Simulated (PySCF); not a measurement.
Geometry:
```
atom   x (Å)   y (Å)   z (Å)
  C1  -1.695   0.438   0.613
  C2  -0.831  -0.791   0.374
  C3   0.101  -0.688  -0.831
  C4   1.055   0.495  -0.799
  N5   1.907   0.424   0.426
  O6   1.671   1.208   1.317
  O7   2.751  -0.441   0.452
  H8  -2.253   0.723  -0.295
  H9  -1.089   1.301   0.927
 H10  -2.431   0.253   1.409
 H11  -0.235  -1.004   1.278
 H12  -1.470  -1.678   0.229
 H13   0.699  -1.609  -0.924
 H14  -0.488  -0.598  -1.760
 H15   0.538   1.461  -0.758
 H16   1.746   0.470  -1.652
```

Geometry: PBE0-D3(BJ)/def2-SVP; GIAO shifts from PySCF 2.14, gas phase, non-relativistic, averaged over equivalent atoms.

At PBE0/pcSseg-0 (81 basis functions, 11 s wall time on 1 thread of an Arm Neoverse N1, shared host):
```tsv
atoms	δ (ppm)
C4	82.2
C3	31.8
C2	18.3
C1	12.9
N5	439.4
O6/O7	775.8
H15/H16	4.68
H13/H14	2.04
H11/H12	1.30
H8/H9/H10	1.17
```

Chemical shifts δ = σref − σ; 13C (σref 193.52), 1H (σref 32.83) vs TMS; NH3 for 15N (σref 266.02); 17O (σref 337.86) against H2O, all at this level.

**Question.** Estimate the result of repeating the calculation with PBE0/cc-pVDZ.

**Answer.** 
```csv
atoms,δ at PBE0/cc-pVDZ,change
C4,72.3,-9.9
C3,31.6,-0.2
C2,20.5,+2.2
C1,12.3,-0.6
N5,397.4,-42.0
O6/O7,632.9,-142.9
H15/H16,4.03,-0.65
H13/H14,1.77,-0.27
H11/H12,1.33,+0.03
H8/H9/H10,0.99,-0.18
```

Chemical shifts δ = σref − σ; TMS for 13C (σref 196.75), 1H (σref 31.29); 15N (σref 273.12) vs NH3; 17O (σref 343.34) vs H2O, all at this level.

The largest change is at O6/O7 (oxygen bonded to N). Cost: 143 basis functions, 24 s wall time on 1 thread of an Arm Neoverse N1, shared host. The order of the carbon signals is the same at both levels.

Unscaled 17O shifts of doubly bonded oxygen tend to come out too high, by tens of ppm or more. Experimental scales use liquid or dissolved standards, which lie at an offset from isolated NH3 (liquid NH3: subtract about 20 ppm) and H2O (liquid H2O: subtract about 36 ppm). Unscaled 15N shifts of sp2 nitrogen come out 20 to 40 ppm too high even then.
